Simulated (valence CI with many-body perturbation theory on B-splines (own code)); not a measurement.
Energy levels of Lr I

Computed by valence CI with perturbative core correlation (CI+MBPT): three valence electrons over a frozen Dirac-Fock core [Rn] 5f14, radial functions for each j: 9 s, 9 p, 10 d, 8 f, 5 g, 3 h, 1 i, with the one-electron correlation potential Σ1, the two-electron term Σ2, the three-electron term Σ3, Breit, model QED; selected CI, second order for the rest, scaled by the run's own slope (own B-spline code, finite nucleus).

With an open or low-lying d shell, typical errors are a few hundred cm⁻¹, and configurations can be misplaced against each other by 1,000 to 3,000.

Levels 1 to 35 of 35, with energies above the lowest level, 7s2 7p 2P°_1/2. "Leading %" is the weight of the configuration and term that name the level; weights of strongly mixed levels are sums over their largest components and can fall short.

| No. | Configuration | Term | J | E (eV) | Leading % | Second component | g |
| --- | --- | --- | --- | --- | --- | --- | --- |
| 1 | 7s2 7p | 2P° | 1/2 | 0.0000 | 89 | 5 % 6d 7s 7p 2P° | 0.664 |
| 2 | 6d 7s2 | 2D | 3/2 | 0.0938 | 91 |  | 0.800 |
| 3 | 6d 7s2 | 2D | 5/2 | 0.5382 | 90 |  | 1.200 |
| 4 | 7s2 7p | 2P° | 3/2 | 1.074 | 88 | 4 % 6d 7s 7p 2P° | 1.334 |
| 5 | 6d 7s 7p | 4F° | 3/2 | 2.452 | 80 | 12 % 6d 7s 7p 2D° | 0.476 |
| 6 | 7s2 8s | 2S | 1/2 | 2.559 | 86 |  | 2.015 |
| 7 | 6d 7s 7p | 4F° | 5/2 | 2.731 | 69 | 15 % 6d 7s 7p 2D° | 1.066 |
| 8 | 7s 7p2 | 4P | 1/2 | 2.958 | 40 | 34 % 6d2 7s 4P | 2.487 |
| 9 | 6d2 7s | 4F | 3/2 | 2.992 | 91 | 5 % 6d2 7s 2D | 0.426 |
| 10 | 6d2 7s | 4F | 5/2 | 3.112 | 87 | 5 % 6d2 7s 2D | 1.041 |
| 11 | 6d 7s 7p | 4D° | 1/2 | 3.143 | 58 | 20 % 7s2 8p 2P° | 0.308 |
| 12 | 6d 7s 7p | 4D° | 3/2 | 3.232 | 55 | 14 % 6d 7s 7p 4P° | 1.289 |
| 13 | 6d 7s 7p | 4F° | 7/2 | 3.308 | 79 | 11 % 6d 7s 7p 4D° | 1.256 |
| 14 | 6d2 7s | 4F | 7/2 | 3.329 | 95 |  | 1.236 |
| 15 | 6d 7s 7p | 4P° | 5/2 | 3.336 | 36 | 27 % 6d 7s 7p 2D° | 1.372 |
| 16 | 7s2 8p | 2P° | 1/2 | 3.348 | 67 | 23 % 6d 7s 7p 4D° | 0.512 |
| 17 | 6d2 7s | 4P | 3/2 | 3.464 | 57 | 27 % 7s 7p2 4P | 1.627 |
| 18 | 7s2 8p | 2P° | 3/2 | 3.503 | 78 | 11 % 6d 7s 7p 4D° | 1.320 |
| 19 | 7s2 7d | 2D | 5/2 | 3.520 | 32 | 22 % 6d2 7s 4P | 1.305 |
| 20 | 7s2 7d | 2D | 3/2 | 3.549 | 82 |  | 0.848 |
| 21 | 6d2 7s | 4F | 9/2 | 3.557 | 92 | 4 % 6d2 7s 2G | 1.324 |
| 22 | 7s2 7d | 2D | 5/2 | 3.629 | 54 | 22 % 6d2 7s 4P | 1.307 |
| 23 | 6d 7s 7p | 2D° | 3/2 | 3.658 | 62 | 13 % 6d 7s 7p 4F° | 0.871 |
| 24 | 6d 7s 7p | 4D° | 5/2 | 3.683 | 49 | 20 % 6d 7s 7p 2D° | 1.244 |
| 25 | 7s2 9s | 2S | 1/2 | 3.801 | 89 |  | 2.007 |
| 26 | 6d2 7s | 2D | 3/2 | 3.903 | 60 | 11 % 7s 7p2 2D | 0.871 |
| 27 | 6d 7s 7p | 4P° | 1/2 | 3.925 | 83 | 5 % 6d 7s 7p 4D° | 2.456 |
| 28 | 6d 7s 7p | 4P° | 3/2 | 3.960 | 55 | 18 % 6d 7s 7p 4D° | 1.510 |
| 29 | 6d 7s 7p | 4D° | 7/2 | 3.971 | 65 | 13 % 6d 7s 7p 4F° | 1.360 |
| 30 | 6d 7s 7p | 4F° | 9/2 | 4.036 | 94 |  | 1.334 |
| 31 | 6d2 7s | 2F | 5/2 | 4.039 | 43 | 23 % 6d2 7s 4P | 1.135 |
| 32 | 7s2 9p | 2P° | 1/2 | 4.055 | 83 |  | 0.706 |
| 33 | 6d 7s 7p | 2F° | 5/2 | 4.088 | 38 | 32 % 6d 7s 7p 4P° | 1.186 |
| 34 | 6f 7s2 | 2F° | 5/2 | 4.104 | 87 |  | 0.867 |
| 35 | 6f 7s2 | 2F° | 7/2 | 4.108 | 88 |  | 1.152 |

Names give the largest LS component (configuration and term), which can be under half, so a name can repeat, a term be missing and a line seem to break the LS rules; names also repeat where a configuration has a term twice.

Where two levels of one J and parity lie close, their mixing, g and order are uncertain.

The ionisation energy to 7s2 1S_0 of the next ion comes out as 4.988 eV (NIST: 4.96 ± 0.05 eV (measured)). All 35 levels together are meant to be complete up to 4.132 eV.

Time and hardware: the calculation behind this took 3.4 min (wall time) on one thread of Intel Xeon at 2.3 GHz. The host was shared with other jobs.
